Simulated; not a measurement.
Species: Cu3+. Configuration: [Ar] 3d8. Calculated with a radial shooting solver on a logarithmic mesh with Libxc functionals: scalar-relativistic Kohn-Sham, exchange-only PBE, spin-polarised, spherical densities, point nucleus; open shells are filled with parallel spins first.

Normalised radial functions P(r) = r R(r), r in bohr:

r	3p down	3d down
0.002797	0.0024	0.0000
0.003154	0.0030	0.0000
0.003556	0.0037	0.0000
0.004009	0.0047	0.0000
0.004521	0.0059	0.0000
0.005097	0.0073	0.0000
0.005747	0.0091	0.0001
0.006479	0.0114	0.0001
0.007306	0.0142	0.0001
0.008237	0.0177	0.0002
0.009287	0.0221	0.0002
0.01047	0.0274	0.0003
0.01171	0.0335	0.0004
0.01321	0.0415	0.0006
0.01489	0.0512	0.0008
0.01679	0.0631	0.0011
0.01893	0.0774	0.0016
0.02134	0.0947	0.0022
0.02406	0.1153	0.0031
0.02713	0.1397	0.0043
0.03059	0.1684	0.0060
0.03449	0.2017	0.0083
0.03889	0.2399	0.0114
0.04384	0.2830	0.0155
0.04943	0.3308	0.0212
0.05574	0.3827	0.0287
0.06284	0.4375	0.0386
0.07085	0.4933	0.0516
0.07989	0.5474	0.0684
0.09007	0.5961	0.0900
0.1016	0.6351	0.1174
0.1145	0.6588	0.1515
0.1291	0.6612	0.1935
0.1456	0.6361	0.2441
0.1641	0.5776	0.3041
0.1851	0.4814	0.3734
0.2086	0.3453	0.4518
0.2352	0.1703	0.5376
0.2652	-0.0381	0.6287
0.2991	-0.2703	0.7217
0.3372	-0.5120	0.8121
0.3802	-0.7459	0.8951
0.4286	-0.9533	0.9654
0.4833	-1.1161	1.0178
0.5406	-1.2150	1.0461
0.6095	-1.2560	1.0518
0.6872	-1.2297	1.0313
0.7748	-1.1437	0.9862
0.8736	-1.0116	0.9199
0.985	-0.8511	0.8368
1.111	-0.6802	0.7420
1.252	-0.5153	0.6406
1.412	-0.3686	0.5375
1.592	-0.2479	0.4370
1.795	-0.1557	0.3429
2.024	-0.0907	0.2584
2.282	-0.0485	0.1857
2.572	-0.0236	0.1262
2.9	-0.0103	0.0804
3.27	-0.0040	0.0475

3p down: eigenvalue -115.02 eV, 1 radial node at r = 0.260 bohr, <r> = 0.738 bohr, 90 % of the charge inside 1.14 bohr. 3d down: eigenvalue -46.331 eV, 0 radial nodes, <r> = 0.870 bohr, 90 % of the charge inside 1.48 bohr.

The run behind this took 0.11 s of wall time on one thread (processor not recorded).
